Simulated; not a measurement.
Reactions of B2FH5OSi, SMILES `B[SiH2]OBF`.

Gas-phase electronic energies from the program, PBE0-D4/def2-TZVP geometries. CBS: MP2 limit from def2 TZ/QZ plus the TZ coupled-cluster correction, frozen cores. This one scheme is used for every species. For Se outer-core shells are correlated without core-valence functions, which leaves a few kJ/mol of doubt a bond. Scalar relativity is left out up to krypton. Each species was taken in one conformer, which may not be the lowest.

Task: Order these by ΔE at CCSD(T)/CBS, lowest first. (An estimate is asked.)
A. `B[SiH2]OBF` + `B[SiH2]C` → `B[SiH](C)BF` + `B[SiH2]O`
B. `B[SiH2]OBF` + `CC[SeH]` → `CC[Se]BF` + `B[SiH2]O`
C. `B[SiH2]OBF` + H–F → `B[SiH2]F` + `OBF`
D. `B[SiH2]OBF` + `C#C[SiH2]O` → `BO[SiH2]C#C` + `FBO[SiH3]`
E. `B[SiH2]OBF` + `[SiH3][SiH3]` → `B[SiH2][SiH2][SiH3]` + `OBF`
F. `B[SiH2]OBF` + `N#CO` → `BOC#N` + `FBO[SiH3]`
G. `B[SiH2]OBF` + `O[SiH3]` → `FBO[SiH3]` + `B[SiH2]O`
H. `B[SiH2]OBF` + NH₃ → `B[SiH2]N` + `OBF`

Result: D (-160.9 kJ/mol), F (-150.8 kJ/mol), C (-40.5 kJ/mol), G (+2.7 kJ/mol), H (+43.9 kJ/mol), E (+65.4 kJ/mol), B (+74.1 kJ/mol), A (+177.3 kJ/mol).

Largest T1 diagnostic: 0.016, for `BOC#N`.

Wall-clock times of runs on species here (2 to 13 atoms): PBE0-D4/def2-TZVP relaxation (19 runs), 0.76 to 52 s each; PBE0-D4/def2-TZVP vibrational analysis (17 runs), 1.2 s to 2.8 min each. They ran on 2 to 4 threads of various AMD EPYC, Arm Neoverse and Intel Xeon processors (where recorded). Some hosts were shared, and the program was a development build.
